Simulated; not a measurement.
Reactions of `[BH2][GaH][SiH3]`.

Gas-phase electronic energies from the program, PBE0-D4/def2-TZVP geometries. CCSD(T)/CBS is the MP2 limit (def2-TZVPP, def2-QZVPP) plus CCSD(T) − MP2 in def2-TZVPP, frozen cores. This one scheme is used for every species. DFT in def2-TZVPP. For Ga, Ge outer-core shells are correlated without core-valence functions, which leaves a few kJ/mol of doubt a bond. Scalar relativity is left out up to krypton. One conformer a species, not always the lowest.

```csv
reaction,r2SCAN-D4 (kcal/mol),PBE0-D4 (kcal/mol),ωB97X-V (kcal/mol)
`[BH2][GaH][SiH3]` + H₂S → `[SiH3][GaH][SH]` + BH₃,-26.6,-26.1,-26.8
`[BH2][GaH][SiH3]` + `C[SiH](O)[GaH2]` → `O[SiH]([SiH3])[GaH2]` + `[BH2][GaH][CH3]`,7.1,7.1,7.3
`[BH2][GaH][SiH3]` + H–F → `[F][GaH][SiH3]` + BH₃,-25.5,-22.7,-27.4
`[BH2][GaH][SiH3]` + `OB1CO1` → `BOB1CO1` + `[SiH3][GaH2]`,-28.9,-28.1,-30.5
`[BH2][GaH][SiH3]` + `BCC(C)C` → `BCC(B)C` + `[CH3][GaH][SiH3]`,-14.6,-14.9,-11.2
`[BH2][GaH][SiH3]` + `C[SiH3]` → `[BH2][GaH][SiH2]C` + SiH₄,1.1,1.1,1.2
`[BH2][GaH][SiH3]` + `[SiH3]S` → `[SiH3][S][GaH][SiH3]` + BH₃,-27.3,-27.2,-27.7
`[BH2][GaH][SiH3]` + `NC(O)(F)F` → `OC(F)(F)N[SiH3]` + `[BH2][GaH2]`,-4.6,-2.9,-6.6
`[BH2][GaH][SiH3]` + `C[SiH2]F` → `[BH2][GaH][CH2][SiH2]F` + SiH₄,4.1,5.2,3.5
`[BH2][GaH][SiH3]` + `[OH][GeH2][SiH3]` → `[SiH3][O][GeH2][SiH3]` + `[BH2][GaH2]`,-17.4,-15.3,-19.7
```

Task: Give the CCSD(T)/CBS values in the same order. (Estimate.)

Result: The calculation gave: -27.1, 6.9, -23.9, -29.4, -12.4, 0.9, -28.7, -5.5, 3.1, -19.1 kcal/mol.

Largest T1 diagnostic: 0.015, for `BOB1CO1`.

Wall-clock times of runs on species here (2 to 16 atoms): PBE0-D4/def2-TZVPP single point (27 runs), 0.15 to 6.5 s each; wB97X-V/def2-TZVPP single point (27 runs), 0.4 to 18 s each; PBE0-D4/def2-TZVP relaxation (27 runs), 0.6 s to 3.1 min each; PBE0-D4/def2-TZVP vibrational analysis (23 runs), 1.2 s to 4.6 min each. They ran on 2 to 4 threads of various AMD EPYC, Arm Neoverse and Intel Xeon processors (where recorded). Some hosts were shared with other jobs. The program was a development build.
